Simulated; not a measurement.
`CCBBO` → `BCC(B)O`  (isomerisation)

Calculated with an electronic-structure code (gas phase, PBE0-D4/def2-TZVP geometries, no zero-point term in ΔE). CBS: MP2 limit from def2 TZ/QZ plus the TZ coupled-cluster correction, frozen cores. DFT in def2-TZVPP. B3LYP here is the variant with VWN-RPA as its local correlation; programs differ in this. One conformer a species, not always the lowest.

Q: Is it downhill or uphill in electronic energy at CCSD(T)/CBS, and by how much? (Estimate.)

A: the program gave: Uphill: ΔE = +203.7 kJ/mol.

Q: What do these levels give: r2SCAN-D4, ωB97M-V, B3LYP, HF/def2-TZVPP, SCS-MP2/def2-QZVPP, MP2/CBS(def2)? (Estimate.)

A: the program gave: r2SCAN-D4 207.8, ωB97M-V 201.6, B3LYP 209.9, HF/def2-TZVPP 200.4, SCS-MP2/def2-QZVPP 202.3, MP2/CBS(def2) 204.1 kJ/mol.

Largest T1 diagnostic among the species: 0.012.

The D4 term adds −3.2 kJ/mol with B3LYP and −1.4 kJ/mol with PBE0; it sums over pairs of atoms, weighted by their polarisabilities, and B3LYP, whose exchange is more repulsive, gets the larger term. In def2-TZVPP, CCSD(T) changes the Hartree–Fock value by +3.0 kJ/mol (the triples alone add −0.5 kJ/mol) and MP2 changes it by +3.4 kJ/mol.

Wall-clock times of runs on species here (13 atoms): PBE0-D4/def2-TZVPP single point (2 runs), 2.1 to 2.7 s each; CCSD(T)/def2-TZVPP single point (2 runs), 2 to 3.1 min each. They ran on 4 threads of Arm Neoverse V1 or Arm Neoverse V2. The hosts were shared, so the times are rough. The program was a development build.
